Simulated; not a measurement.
`CC(=O)OBCl` + `C=CCS` → `SBCl` + `C=CCOC(C)=O`  (formal exchange of groups at a B–O bond)

Calculated with an electronic-structure code (gas phase, PBE0-D4/def2-TZVP geometries, no zero-point term in ΔE). CBS: MP2 limit from def2 TZ/QZ plus the TZ coupled-cluster correction, frozen cores. This one scheme is used for every species. Functionals use def2-TZVPP. B3LYP here is the variant with VWN-RPA as its local correlation; programs differ in this. One conformer a species, not always the lowest.

`CC(=O)OBCl`:

Cartesian coordinates in Å:
```
C -1.366 -0.810 -0.521
C 0.045 -0.617 -0.081
O 0.931 -1.408 -0.161
O 0.209 0.628 0.491
B 1.428 1.226 0.585
Cl 1.508 2.704 1.508
H -1.635 -0.039 -1.246
H -2.032 -0.690 0.336
H -1.486 -1.799 -0.957
H 2.398 0.805 0.047
```

`C=CCS`:

Cartesian coordinates in Å:
```
C -0.022 0.691 -1.529
C -0.392 -0.043 -0.490
C 0.088 0.168 0.902
S 1.063 -1.228 1.550
H 0.678 1.513 -1.420
H -0.400 0.495 -2.525
H -1.090 -0.865 -0.634
H 0.760 1.027 0.953
H -0.740 0.356 1.589
H 0.054 -2.113 1.603
```

`SBCl`:

Cartesian coordinates in Å:
```
S 0.787 -0.805 -0.731
B -0.277 0.096 0.373
Cl -0.872 -0.709 1.803
H 0.955 0.194 -1.612
H -0.593 1.223 0.166
```

`C=CCOC(C)=O`:

Cartesian coordinates in Å:
```
C 0.556 -2.453 1.375
C 0.584 -1.535 0.420
C -0.642 -0.948 -0.186
O -0.716 0.471 0.028
C -0.013 1.235 -0.822
C -0.174 2.686 -0.492
O 0.653 0.794 -1.720
H 1.467 -2.881 1.779
H -0.382 -2.816 1.784
H 1.530 -1.183 0.018
H -0.668 -1.138 -1.262
H -1.541 -1.352 0.279
H 0.201 2.878 0.515
H 0.374 3.286 -1.214
H -1.231 2.957 -0.502
```

```json
{"level": "B3LYP-D4", "ΔE (eV)": "0.46"}
{"level": "ωB97X-V", "ΔE (eV)": "0.43"}
{"level": "ωB97M-V", "ΔE (eV)": "0.47"}
{"level": "PBE0", "ΔE (eV)": "0.42"}
{"level": "MP2/def2-TZVPP", "ΔE (eV)": "0.48"}
{"level": "MP2/def2-QZVPP", "ΔE (eV)": "0.49"}
{"level": "SCS-MP2/def2-QZVPP", "ΔE (eV)": "0.51"}
{"level": "CCSD/CBS(def2)", "ΔE (eV)": "0.50"}
```

(1) What does CCSD(T)/CBS give? (Estimate.)

Largest T1 diagnostic among the species: 0.014.

## Answers

(1) Computed: +0.47 eV. The listed levels differ from it by -0.01, -0.04, 0.00, -0.05, 0.01, 0.02, 0.04, 0.03 eV.

From PBE to PBE0 (25 % exact exchange), in def2-TZVPP and without D4, ΔE moves by +0.04 eV. In def2-TZVPP, CCSD(T) changes the Hartree–Fock value by −0.12 eV (the triples alone add −0.03 eV) and MP2 changes it by −0.10 eV.

CCSD(T)/CBS has its own doubt, a few kJ/mol and more with outer-core shells, so smaller differences from it don't rank the levels.

Wall-clock times of runs on species here (5 to 15 atoms): PBE0-D4/def2-TZVPP single point (4 runs), 1.3 to 2.3 s each on 2 to 4 threads, plus one NVIDIA H100 GPU for one of the runs; B97M-V/def2-TZVPP single point (3 runs), 3.8 to 6.5 s each on 2 to 4 threads; CCSD(T)/def2-TZVPP single point (4 runs), 8.5 s to 1.7 min each on 2 to 4 threads, plus one NVIDIA H100 GPU for one of the runs; CCSD(T)/def2-QZVPP single point, 5.5 min on 2 threads. They ran on AMD EPYC 7R13 or Intel Xeon at 2.6 GHz (where recorded). Some hosts and some GPUs were shared with other jobs. The program was a development build.
